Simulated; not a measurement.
`O/C=[N]/[ZnH]` + CH₃NH₂ → `C[NH][ZnH]` + `N=CO` at 600 K and 1 bar (ligand exchange at a Zn–N bond).

Gas-phase electronic energies from the program, PBE0-D4/def2-TZVP geometries. CBS: MP2 limit from def2 TZ/QZ plus the TZ coupled-cluster correction, frozen cores. This one scheme is used for every species. Scalar relativity is left out up to krypton. Each species was taken in one conformer, which may not be the lowest.

| species | CCSD(T)/CBS energy (Eh) | H − E (kJ/mol) | S (J/(mol·K)) |
| --- | --- | --- | --- |
| `O/C=[N]/[ZnH]` | -1948.09320 | 154.8 | 372.2 |
| CH₃NH₂ | -95.75281 | 199.3 | 283.8 |
| `C[NH][ZnH]` | -1874.12279 | 200.5 | 368.9 |
| `N=CO` | -169.71775 | 152.4 | 293.9 |

H − E and S are ideal-gas, rigid-rotor, harmonic terms from PBE0-D4/def2-TZVP, for one conformer and one mirror image of each species. 1 Eh = 2625.50 kJ/mol, R = 8.31446 J/(mol·K).

Question: By hand: ΔE, ΔH, ΔS and ΔG.

Answer: ΔE = (-1874.12279) + (-169.71775) − (-1948.09320) − (-95.75281) = 0.00547 Eh = 14.4 kJ/mol. Δ(H − E) = 200.5 + 152.4 − 154.8 − 199.3 = -1.2, so ΔH = 13.2 kJ/mol. ΔS = 368.9 + 293.9 − 372.2 − 283.8 = 6.8 J/(mol·K). ΔG = 13.2 − 600 × (6.8)/1000 = 9.1 kJ/mol.

Question: By hand: the equilibrium constant, and the temperature at which ΔG would vanish if ΔH and ΔS stayed fixed.

Answer: log₁₀ K = −ΔG/(RT ln 10) = -0.8. ΔG = 0 at ΔH/ΔS = 1941 K, though so small a ΔS makes that figure unsure.

The number of gas molecules stays the same, so ΔS is small and ΔH decides. A doubt of 5 kJ/mol in ΔE shifts log₁₀ K by 0.4 here. Other conformers and mirror images would add mixing entropy, several J/(mol·K) or more a flexible species. These are equilibria of isolated gas molecules and say nothing of rates. Largest T1 diagnostic: 0.017 (customary marks: 0.02 for closed shells, 0.045 for open ones).

Wall times of runs on species here (6 to 8 atoms): PBE0-D4/def2-TZVP relaxation (4 runs), 4.4 to 27 s each; PBE0-D4/def2-TZVP vibrational analysis (4 runs), 23 to 69 s each. They ran on 2 threads of various Arm Neoverse and Intel Xeon processors (where recorded). Some hosts were shared, so the times are rough. The program was a development build.
